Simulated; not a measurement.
Reaction (formal exchange of groups at the Si–N bond): `BN([SiH2]C)[SiH](C)C` + `[Cl][GaH2]` → `C[SiH2][GaH][Cl]` + `BN[SiH](C)C`

Isolated molecules relaxed with PBE0-D4/def2-TZVP; ΔE leaves out vibrations. CBS: MP2 limit from def2 TZ/QZ plus the TZ coupled-cluster correction, frozen cores. Functionals use def2-TZVPP. B3LYP here is the variant with VWN-RPA as its local correlation; programs differ in this. HSE06 is defined as in plane-wave codes. For Ga outer-core shells are correlated without core-valence functions, which leaves a few kJ/mol of doubt a bond. Scalar relativity is left out up to krypton. One conformer a species, not always the lowest.

```csv
level,ΔE (kcal/mol),difference from CCSD(T)/CBS
revPBE-D4,4.5,-2.8
BLYP-D4,5.5,-1.8
B3LYP-D4,6.5,-0.8
HSE06-D4,4.6,-2.7
ωB97X-V,7.4,0.1
PBE-QIDH,6.6,-0.7
PBE,1.0,-6.3
BLYP,1.4,-5.9
r2SCAN,5.1,-2.2
r2SCAN0,5.8,-1.5
RPA@PBE/def2-TZVPP,7.6,0.3
HF/def2-SVP,6.8,-0.5
CCSD/def2-SVP,6.6,-0.7
HF/def2-TZVPP,8.0,0.7
HF/CBS(def2),8.6,1.3
CCSD/CBS(def2),7.1,-0.2
CCSD(T)/CBS,7.3,0
```

Largest T1 diagnostic among the species: 0.012.

The D4 term adds +3.2 kcal/mol with B3LYP and +1.9 kcal/mol with PBE0; it sums over pairs of atoms, weighted by their polarisabilities, and B3LYP, whose exchange is more repulsive, gets the larger term. Leaving LDA and LC-ωPBE aside and taking each functional with its dispersion term where it has one, the values, not all of them listed here, spread over 5.2 kcal/mol, from PBE-D4 to BHLYP-D4. LDA lies +3.3 kcal/mol from PBE without D4. From BLYP to BHLYP (50 % exact exchange), in def2-TZVPP and without D4, ΔE moves by +4.5 kcal/mol.

CCSD(T)/CBS has its own doubt, a few kJ/mol and more with outer-core shells, so smaller differences from it don't rank the levels.

Wall-clock times of runs on species here (4 to 21 atoms): revPBE-D4/def2-TZVPP single point (4 runs), 0.45 to 7.5 s each on 2 to 4 threads, plus one NVIDIA H100 GPU for one of the runs; PBE0-D4/def2-TZVP vibrational analysis (3 runs), 6 s to 4.2 min each on 2 to 4 threads. They ran on various AMD EPYC, Arm Neoverse and Intel Xeon processors. The hosts and some GPUs were shared, so the times are rough. The program was a development build.
